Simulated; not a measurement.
All-electron atom: the fermium ion Fm6+ in [Rn] 5f8 (the NIST ground configuration).

Method: Dirac Kohn-Sham, BLYP, spin-unpolarised, spherical densities, point nucleus; open shells fill j = l - 1/2 first; computed with a radial shooting solver on a logarithmic mesh with Libxc functionals.

Energy parts (eV):
part                       energy
total                  -950128.63
kinetic                1232610.19
electron-nucleus      -2509045.37
Hartree                 341536.29
exchange-correlation    -15229.74

Orbitals (lengths in bohr, moments of r in powers of bohr):
\begin{tabular}{lrrrr}
orbital & occ. & eigenvalue (eV) & <1/r> & small-component weight \\ \hline
1s1/2 & 2 & -142666.0 & 145.0 & 1.56e-01 \\
2s1/2 & 2 & -27596.80 & 37.36 & 3.74e-02 \\
2p1/2 & 2 & -26665.65 & 37.16 & 3.75e-02 \\
2p3/2 & 4 & -20808.25 & 25.12 & 3.05e-02 \\
3s1/2 & 2 & -7210.599 & 13.41 & 1.30e-02 \\
3p1/2 & 2 & -6790.739 & 13.27 & 1.29e-02 \\
3p3/2 & 4 & -5411.543 & 10.07 & 1.08e-02 \\
3d3/2 & 4 & -4776.039 & 9.977 & 1.07e-02 \\
3d5/2 & 6 & -4511.647 & 9.396 & 1.03e-02 \\
4s1/2 & 2 & -1987.080 & 5.745 & 4.87e-03 \\
4p1/2 & 2 & -1794.084 & 5.620 & 4.76e-03 \\
4p3/2 & 4 & -1419.513 & 4.524 & 3.95e-03 \\
4d3/2 & 4 & -1121.924 & 4.352 & 3.74e-03 \\
4d5/2 & 6 & -1055.578 & 4.147 & 3.55e-03 \\
4f5/2 & 6 & -663.5180 & 3.910 & 3.21e-03 \\
4f7/2 & 8 & -645.0815 & 3.833 & 3.14e-03 \\
5s1/2 & 2 & -524.0110 & 2.610 & 1.70e-03 \\
5p1/2 & 2 & -444.5679 & 2.494 & 1.59e-03 \\
5p3/2 & 4 & -346.7927 & 2.078 & 1.29e-03 \\
5d3/2 & 4 & -231.8189 & 1.866 & 1.08e-03 \\
5d5/2 & 6 & -217.1650 & 1.786 & 1.02e-03 \\
5f5/2 & 6 & -88.7683 & 1.358 & 6.22e-04 \\
5f7/2 & 2 & -86.3343 & 1.327 & 6.00e-04 \\
6s1/2 & 2 & -138.9229 & 1.142 & 4.62e-04 \\
6p1/2 & 2 & -113.2054 & 1.039 & 3.92e-04 \\
6p3/2 & 4 & -94.0959 & 0.8760 & 3.02e-04 \\
\end{tabular}

The highest occupied level is 5f7/2 at -86.334 eV. Summed over all electrons, <r^2> = 38.85 bohr^2, which gives a Langevin (diamagnetic) susceptibility term of -30.8 x 10^-6 cm^3/mol. For comparison, the ionisation energy in NIST's Atomic Spectra Database is 93 eV (theoretical). In exact Kohn-Sham theory the highest level is minus the ionisation energy, but local and semilocal functionals leave it too shallow, through self-interaction and a potential that decays too fast; potentials with the right tail come closer. The density falls to 0.001 e/bohr^3 at r = 2.96 bohr.

Beside tabulated values, note that spin-unpolarised runs miss the spin-polarisation part of the exchange energy of open shells.

Timing: the run behind this needed 0.28 s on one thread (processor not recorded).
